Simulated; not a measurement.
Start from `CN[SiH2]F` and change one atom or group to get `CN([SiH2]F)[SiH2]F`.

PBE0-D4/def2-TZVP geometries, multiplicity 1. Each molecule was computed in one conformer, which needn't be the lowest.

```csv
property,`CN[SiH2]F`
HOMO energy (PBE0/def2-TZVPP) / eV,-7.36
HOMO energy (B3LYP/def2-TZVPP) / eV,-7.13
size of the dipole moment (B3LYP/def2-TZVPP) / D,2.13
LUMO energy (ωB97M-V/def2-TZVPP) / eV,2.20
HOMO–LUMO gap (PBE/def2-TZVPP) / eV,5.84
HOMO energy (ωB97M-V/def2-TZVPP) / eV,-9.73
```

(1) What does the change do to each property? (Estimate.)

## Answers

(1) The program gave:
```json
{"property": "HOMO energy (PBE0/def2-TZVPP) / eV", "`CN([SiH2]F)[SiH2]F`": "-8.07", "shift": "-0.71"}
{"property": "HOMO energy (B3LYP/def2-TZVPP) / eV", "`CN([SiH2]F)[SiH2]F`": "-7.83", "shift": "-0.70"}
{"property": "size of the dipole moment (B3LYP/def2-TZVPP) / D", "`CN([SiH2]F)[SiH2]F`": "2.27", "shift": "0.14"}
{"property": "LUMO energy (ωB97M-V/def2-TZVPP) / eV", "`CN([SiH2]F)[SiH2]F`": "2.00", "shift": "-0.20"}
{"property": "HOMO–LUMO gap (PBE/def2-TZVPP) / eV", "`CN([SiH2]F)[SiH2]F`": "6.27", "shift": "0.43"}
{"property": "HOMO energy (ωB97M-V/def2-TZVPP) / eV", "`CN([SiH2]F)[SiH2]F`": "-10.41", "shift": "-0.68"}
```

With PBE0 the HOMO falls by 0.71 eV and the LUMO falls by 0.31 eV, so the gap widens by about 0.40 eV. PBE moves the HOMO by -0.75 eV and ωB97M-V by -0.68 eV. Dipoles are sizes alone; their direction can turn.

B3LYP here is the variant with VWN-RPA as its local correlation; programs differ in this.

Positive LUMOs are unbound, so they and the gaps depend on the basis.

Wall-clock times of runs on species here (10 to 13 atoms): PBE0-D4/def2-TZVPP single point (2 runs), 3.2 to 11 s each on 2 threads, plus one NVIDIA H100 GPU for one of the runs; B97M-V/def2-TZVPP single point, 9 s on 2 threads; PBE0-D4/def2-TZVP relaxation (2 runs), 42 s to 2.1 min each on 2 threads, plus one NVIDIA H100 GPU for one of the runs; PBE0-D4/def2-TZVP vibrational analysis, 3.2 min on 2 threads. The processor was AMD EPYC 7R13. The hosts and some GPUs were shared, and the program was a development build.
